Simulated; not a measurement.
Family: Si29H36, core. Isolated molecules, 0 K electronic values unless said otherwise. Each species was relaxed from one start; no search for lower structures was made at this level. In the def2 sets, heavy atoms carry core potentials.

The numbers are results of CAM-B3LYP-D3(BJ)/def2-SVP // PBE-D3(BJ)/def2-SVP, not measurements. All candidates: neutral, multiplicity 1.

| Property | Result |
|---|---|
| dipole moment | 0.00 D |
| HOMO–LUMO gap | 7.40 eV |
| HOMO | -8.18 eV |

Which member has these values?
A. Si29H36 nanodot
B. Si28H36 (central vacancy)
C. TeSi28H36 (central Si replaced)
D. CSi28H36 (central Si replaced)

D, CSi28H36 (central Si replaced). The others give Si28H36 (central vacancy): 0.00 D, 7.20 eV, -7.91 eV; Si29H36 nanodot: 0.00 D, 7.57 eV, -8.23 eV; TeSi28H36 (central Si replaced): 8.74 D, 4.09 eV, -5.55 eV
